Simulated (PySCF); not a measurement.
**How the method moves the HOMO and LUMO of `CC[AsH][SiH3]`**

Species: C₂H₉AsSi.
Z-matrix (Å and degrees, PBE0-D3(BJ)/def2-SVP geometry), rows numbered from 1:
```
C 
C   1  1.5192
As  2  1.9927  1  111.98
Si  3  2.3683  2   96.56  1   -72.23
H   1  1.1021  2  111.80  3    65.15
H   1  1.1016  2  111.04  3  -175.17
H   1  1.1017  2  111.74  3   -55.14
H   2  1.1014  1  110.72  3   117.64
H   2  1.1000  1  111.27  3  -123.19
H   3  1.5273  2   95.97  1  -164.32
H   4  1.4952  3  109.96  2    83.79
H   4  1.4978  3  111.90  2   -36.63
H   4  1.4942  3  109.04  2  -157.58
```

Basis pcSseg-1 throughout (PySCF), one geometry. Isolated species at its PBE0-D3(BJ)/def2-SVP geometry (one conformer only). The calculation is non-relativistic, for arsenic too.

Q: How do the orbital energies, the gap and the dipole change with the method?

A: 
```csv
method,kind,HOMO (eV),LUMO (eV),gap (eV),μ (D),SCF cycles
BLYP,GGA,-5.83,-0.55,5.28,1.07,12
B97-D,GGA,-5.96,-0.58,5.38,1.13,12
OPBE,GGA,-5.99,-0.51,5.48,1.19,12
PBE,GGA,-5.99,-0.69,5.30,1.14,12
KT3,GGA,-6.05,-0.71,5.34,1.08,12
KT2,GGA,-6.05,-0.83,5.22,1.13,12
LDA,LDA,-6.10,-0.90,5.20,1.17,12
BP86,GGA,-6.10,-0.77,5.33,1.16,12
B97-2,global hybrid,-6.82,0.12,6.94,1.15,11
B3LYP,global hybrid,-6.83,-0.07,6.77,1.09,11
PBE0,global hybrid,-7.05,0.12,7.17,1.17,11
mPW1PW91,global hybrid,-7.08,0.13,7.20,1.16,11
BHandHLYP,global hybrid,-7.96,1.02,8.98,1.10,10
CAM-B3LYP,range-separated hybrid,-8.27,1.17,9.43,1.07,11
wB97X-D,range-separated hybrid,-8.81,1.85,10.67,1.13,11
HF,Hartree–Fock,-9.39,3.28,12.67,1.20,10
LC-wPBE,range-separated hybrid,-9.58,2.28,11.86,1.14,11
```

The HOMO spans 3.75 eV, from BLYP down to LC-wPBE, and the gap runs from 5.20 eV (LDA) to 12.67 eV (HF). Over the methods BLYP (0 %), B97-D (0 %), OPBE (0 %), PBE (0 %), KT3 (0 %), KT2 (0 %), LDA (0 %), BP86 (0 %), B97-2 (21 %), B3LYP (20 %), PBE0 (25 %), mPW1PW91 (25 %), BHandHLYP (50 %), HF (100 %), a straight line through the gap against the share of exact exchange rises by 0.74 eV for each 10 % (correlation coefficient 0.999). The dipole ranges from 1.07 D (CAM-B3LYP) to 1.20 D (HF). This basis has no diffuse functions.

The vertical ΔSCF ionisation energy at CAM-B3LYP/def2-SVPD is 9.04 eV; −ε(HOMO) comes closest to it with wB97X-D (8.81 eV).

Run times: 17 timed runs behind this (inputs of 13 atoms) took 13 to 46 s of wall time each (median 23 s), on one thread of various Arm Neoverse processors. Among them: BHandHLYP/pcSseg-1 NMR shielding, 13 s; PBE0/pcSseg-1 NMR shielding, 13 s; CAM-B3LYP/pcSseg-1 NMR shielding, 20 s; BLYP/pcSseg-1 NMR shielding, 30 s; KT2/pcSseg-1 NMR shielding, 30 s; TDDFT CAM-B3LYP/def2-SVPD, 46 s. Each time covers all that its run computed. The hosts were shared with other jobs.
